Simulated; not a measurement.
Nudged elastic band run: F₃H₃HfO

Input:

```yaml
crystal:
  periodic: [false, false, false]
  atoms:
    - { symbol: Hf, position_ang: [-0.026322, 0.880409, -0.236078] }
    - { symbol: O, position_ang: [1.444495, -0.358117, -0.201527] }
    - { symbol: F, position_ang: [-1.366574, 0.353439, -1.515602] }
    - { symbol: F, position_ang: [-0.802982, 1.125909, 1.510067] }
    - { symbol: F, position_ang: [0.637643, 2.593204, -0.794946] }
    - { symbol: H, position_ang: [-0.688637, -1.925195, 0.59369] }
    - { symbol: H, position_ang: [-1.396829, -1.7111, 0.805585] }
    - { symbol: H, position_ang: [2.199205, -0.95855, -0.161189] }
magnetization:
  spin_polarized: true
basis:
  gaussian: { orbitals: def2-SVP }
hamiltonian:
  xc: pbe
neb:
  order_check: false
  images: 5
  f_tol: 0.03
  max_iterations: 60
  final_atoms:
    - { symbol: Hf, position_ang: [-0.59970323, 0.65924071, 0.10055583] }
    - { symbol: O, position_ang: [0.91543333, -1.0377414, -0.54289251] }
    - { symbol: F, position_ang: [-1.47924093, 0.34992286, -1.58079468] }
    - { symbol: F, position_ang: [-1.69436323, 1.95653742, 0.99238606] }
    - { symbol: F, position_ang: [1.15996154, 1.47524885, 0.20595267] }
    - { symbol: H, position_ang: [0.79380461, -1.90267709, -0.10491668] }
    - { symbol: H, position_ang: [-0.93537156, -0.73564396, 1.30287277] }
    - { symbol: H, position_ang: [1.83947847, -0.76488837, -0.37316346] }
  initial_path:
    images:
      - { positions_ang: [[-0.026322, 0.880409, -0.236078], [1.444495, -0.358117, -0.201527], [-1.366574, 0.353439, -1.515602], [-0.802982, 1.125909, 1.510067], [0.637643, 2.593204, -0.794946], [-0.688637, -1.925195, 0.59369], [-1.396829, -1.7111, 0.805585], [2.199205, -0.95855, -0.161189]] }
      - { positions_ang: [[-0.19749848, 0.87256092, -0.19782143], [1.35722951, -0.60775223, -0.19360843], [-1.39496111, 0.52906303, -1.59038712], [-1.09559502, 1.28721199, 1.38565617], [0.67191495, 2.46293663, -0.61422896], [-0.36138678, -1.81758468, 0.59598487], [-1.1279595, -1.60004902, 0.86376582], [2.14825542, -1.12638764, -0.24936093]] }
      - { positions_ang: [[-0.36867497, 0.86471285, -0.15956487], [1.26996403, -0.85738746, -0.18568985], [-1.42334822, 0.70468705, -1.66517224], [-1.38820804, 1.44851498, 1.26124534], [0.7061869, 2.33266926, -0.43351192], [-0.03413655, -1.70997435, 0.59827975], [-0.85909001, -1.48899804, 0.92194664], [2.09730585, -1.29422528, -0.33753285]] }
      - { positions_ang: [[-0.53985145, 0.85686477, -0.1213083], [1.18269854, -1.10702269, -0.17777128], [-1.45173533, 0.88031108, -1.73995735], [-1.68082106, 1.60981797, 1.13683451], [0.74045886, 2.20240189, -0.25279488], [0.29311367, -1.60236403, 0.60057462], [-0.59022051, -1.37794706, 0.98012746], [2.04635627, -1.46206292, -0.42570478]] }
      - { positions_ang: [[-0.55980204, 0.79099008, -0.04735359], [1.09361014, -1.08392893, -0.29947836], [-1.46090386, 0.703515, -1.68690313], [-1.68533512, 1.72539112, 1.08868503], [0.88029308, 1.96001754, -0.09987903], [0.46001065, -1.70246838, 0.36541085], [-0.70527086, -1.16384603, 1.08770923], [1.97739701, -1.22967141, -0.40819101]] }
      - { positions_ang: [[-0.57975264, 0.7251154, 0.02660112], [1.00452173, -1.06083517, -0.42118543], [-1.47007239, 0.52671893, -1.63384891], [-1.68984917, 1.84096427, 1.04053555], [1.02012731, 1.7176332, 0.05303682], [0.62690763, -1.80257274, 0.13024709], [-0.82032121, -0.949745, 1.195291], [1.90843774, -0.99727989, -0.39067723]] }
      - { positions_ang: [[-0.59970323, 0.65924071, 0.10055583], [0.91543333, -1.0377414, -0.54289251], [-1.47924093, 0.34992286, -1.58079468], [-1.69436323, 1.95653742, 0.99238606], [1.15996154, 1.47524885, 0.20595267], [0.79380461, -1.90267709, -0.10491668], [-0.93537156, -0.73564396, 1.30287277], [1.83947847, -0.76488837, -0.37316346]] }
```

Launched with:

```bash
$ dft run input.yaml --threads 4 --pin off --max-ram 5120MiB --backend cpu --events-out ev --progress --plain --runs-dir out
```

Output, in part (warnings, iteration lines, the closing report on the highest movable image, with atoms numbered from 0):

```
NEB end point (image 0): max|allowed force component| = 1.676e-2 eV/Å (the criterion of neb.relax_end_points is 1.000e-2)
NEB end point (image 6): max|allowed force component| = 2.021e-2 eV/Å (the criterion of neb.relax_end_points is 1.000e-2)
NEB iter   1: max|band force component| = 6.302e0 eV/Å  barrier→ = 2.4787 eV  barrier← = 1.6636 eV  Δτ_max = 0.2000 Å  (216 SCF iters)
NEB iter   2: max|band force component| = 2.478e0 eV/Å  barrier→ = 1.5522 eV  barrier← = 0.7371 eV  Δτ_max = 0.2000 Å  (171 SCF iters)
NEB iter   3: max|band force component| = 3.794e0 eV/Å  barrier→ = 1.2612 eV  barrier← = 0.4461 eV  Δτ_max = 0.1033 Å  (174 SCF iters)
NEB iter   4: max|band force component| = 1.068e0 eV/Å  barrier→ = 1.1327 eV  barrier← = 0.3176 eV  Δτ_max = 0.1074 Å  (168 SCF iters)
NEB iter   5: max|band force component| = 5.968e-1 eV/Å  barrier→ = 1.0786 eV  barrier← = 0.2635 eV  Δτ_max = 0.1938 Å  (160 SCF iters)
NEB iter   6: max|band force component| = 1.382e0 eV/Å  barrier→ = 1.1727 eV  barrier← = 0.3576 eV  Δτ_max = 0.1008 Å  (165 SCF iters)
NEB iter   7: max|band force component| = 4.725e-1 eV/Å  barrier→ = 1.0419 eV  barrier← = 0.2268 eV  CI = image 4  Δτ_max = 0.2000 Å  (163 SCF iters)
NEB iter   8: max|band force component| = 8.980e-1 eV/Å  barrier→ = 1.1267 eV  barrier← = 0.3116 eV  CI = image 4  Δτ_max = 0.1010 Å  (160 SCF iters)
NEB iter   9: max|band force component| = 2.491e-1 eV/Å  barrier→ = 1.1238 eV  barrier← = 0.3087 eV  CI = image 4  Δτ_max = 0.0601 Å  (158 SCF iters)
NEB iter  10: max|band force component| = 2.399e-1 eV/Å  barrier→ = 1.1265 eV  barrier← = 0.3114 eV  CI = image 4  Δτ_max = 0.0231 Å  (154 SCF iters)
NEB iter  11: max|band force component| = 2.046e-1 eV/Å  barrier→ = 1.1219 eV  barrier← = 0.3068 eV  CI = image 4  Δτ_max = 0.0232 Å  (155 SCF iters)
NEB iter  12: max|band force component| = 2.179e-1 eV/Å  barrier→ = 1.1203 eV  barrier← = 0.3052 eV  CI = image 4  Δτ_max = 0.0116 Å  (155 SCF iters)
NEB iter  13: max|band force component| = 1.570e-1 eV/Å  barrier→ = 1.1191 eV  barrier← = 0.3040 eV  CI = image 4  Δτ_max = 0.0233 Å  (158 SCF iters)
NEB iter  14: max|band force component| = 6.723e-2 eV/Å  barrier→ = 1.1168 eV  barrier← = 0.3017 eV  CI = image 4  Δτ_max = 0.0287 Å  (157 SCF iters)
NEB iter  15: max|band force component| = 4.661e-2 eV/Å  barrier→ = 1.1160 eV  barrier← = 0.3009 eV  CI = image 4  Δτ_max = 0.0188 Å  (157 SCF iters)
NEB iter  16: max|band force component| = 2.510e-2 eV/Å  barrier→ = 1.1158 eV  barrier← = 0.3007 eV  CI = image 4  Δτ_max = 0.0000 Å  (316 SCF iters)
Total energy: -11542.90435098 eV, -424.1939108371 hartree
Atom 0 at    -0.444233     0.590991    -0.134120 Å, force    -0.001446     0.003025    -0.005346 eV/Å
Atom 1 at     0.979155    -1.012399    -0.429566 Å, force     0.002492     0.006385    -0.015134 eV/Å
Atom 2 at    -1.493223     0.617102    -1.736441 Å, force     0.003799    -0.001289     0.005202 eV/Å
Atom 3 at    -1.486631     1.439491     1.236916 Å, force    -0.002980     0.002457     0.002460 eV/Å
Atom 4 at     1.020197     1.836705    -0.157229 Å, force    -0.001264     0.000434    -0.000629 eV/Å
Atom 5 at     0.205652    -1.341088     0.437657 Å, force     0.002855    -0.002308     0.013149 eV/Å
Atom 6 at    -0.704740    -1.103260     0.966987 Å, force     0.001318    -0.002121    -0.005202 eV/Å
Atom 7 at     1.923822    -1.027543    -0.184202 Å, force    -0.004774    -0.006583     0.005500 eV/Å
Dipole moment:     0.471989    -0.438956     0.074179 e Å
```

The run converged. A vibrational analysis at the climbing image gives one clearly imaginary mode, 827i cm⁻¹: a first-order saddle point. The orbitals stay closed-shell, which can raise the energy where a bond breaks towards radicals; this wasn't checked here.

Final band (atoms are numbered from 1 in the order of the input):

```json
{"image": "0", "path coordinate (Å)": "0.00", "energy (eV)": "0.00", "H6–H7 (Å)": "0.77", "Hf1–H7 (Å)": "3.11", "O2–H6 (Å)": "2.76"}
{"image": "1", "path coordinate (Å)": "0.64", "energy (eV)": "0.03", "H6–H7 (Å)": "0.77", "Hf1–H7 (Å)": "2.96", "O2–H6 (Å)": "2.49"}
{"image": "2", "path coordinate (Å)": "1.27", "energy (eV)": "0.18", "H6–H7 (Å)": "0.77", "Hf1–H7 (Å)": "2.66", "O2–H6 (Å)": "2.16"}
{"image": "3", "path coordinate (Å)": "1.91", "energy (eV)": "0.55", "H6–H7 (Å)": "0.80", "Hf1–H7 (Å)": "2.32", "O2–H6 (Å)": "1.78"}
{"image": "4", "path coordinate (Å)": "2.55", "energy (eV)": "1.12", "H6–H7 (Å)": "1.08", "Hf1–H7 (Å)": "2.04", "O2–H6 (Å)": "1.21"}
{"image": "5", "path coordinate (Å)": "3.31", "energy (eV)": "0.88", "H6–H7 (Å)": "1.76", "Hf1–H7 (Å)": "1.90", "O2–H6 (Å)": "0.99"}
{"image": "6", "path coordinate (Å)": "4.07", "energy (eV)": "0.82", "H6–H7 (Å)": "2.52", "Hf1–H7 (Å)": "1.87", "O2–H6 (Å)": "0.98"}
```

Run time: 4.3 min on 4 threads of Arm Neoverse N1, with other jobs on the host, peak memory 0.2 GiB.
